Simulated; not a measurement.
The numbers below are computed, except where a source is named.
Task: Spin polarisation of the 4d7 shell in neutral ruthenium. Start: [Kr] 4d(up 3.5, down 3.5) 5s(up 0.5, down 0.5); electrons of 4d are moved from spin down to spin up, other shells keep equal spins. Code: a radial shooting solver on a logarithmic mesh with Libxc functionals. Model: scalar-relativistic Kohn-Sham, PBEsol, spin-polarised, spherical densities, finite nucleus; Fermi nuclear charge, rms radius of each element as measured or else 0.836 A^(1/3) + 0.57 fm. Estimate the energy gained and the exchange splitting at a moment of 3 Bohr magnetons.

Result: At moment 3 the spin-polarisation energy is -1.366 eV and the 4d exchange splitting 1.828 eV, that is 0.609 eV per Bohr magneton; E = -I m^2/4 would give I = 0.607 eV.

Run times: two timed runs behind this took 0.26 s of wall time each, on one thread (processor not recorded).
